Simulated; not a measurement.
Problem. These are the eigenvalues of the occupied orbitals of an atom or ion with whole-number occupations (eV). Method: scalar-relativistic Kohn-Sham, BLYP, spin-polarised, spherical densities, point nucleus; computed with a radial shooting solver on a logarithmic mesh with Libxc functionals.

orbital  eigenvalue
1s        -150502.1
2s        -29332.54
2p        -23270.94
3s        -7647.299
3p        -6005.832
3d        -4822.286
4s        -2067.895
4p        -1535.240
4d        -1084.212
4f        -633.9202
5s        -488.9607
5p        -317.3135
5d        -161.4617
6s         -79.1357
6p         -40.6328
5f         -20.7671

Which element is it, and in what charge state? The configuration may be excited. Open shells, if any, are filled with parallel spins first.

Solution. Z = 102, nobelium, charge +2: No2+ in [Rn] 5f14. The list shows which subshells hold electrons but not how many an open one holds; the 1s level, -5530.9 hartree, gives Z - s = 105.2 by -(Z - s)^2/2, which with screening and relativity narrows Z to a few neighbours, and the depths of the outer levels then fix element, charge and occupations together.

Cost: the calculation behind this took 0.52 s of wall time on one thread (processor not recorded).
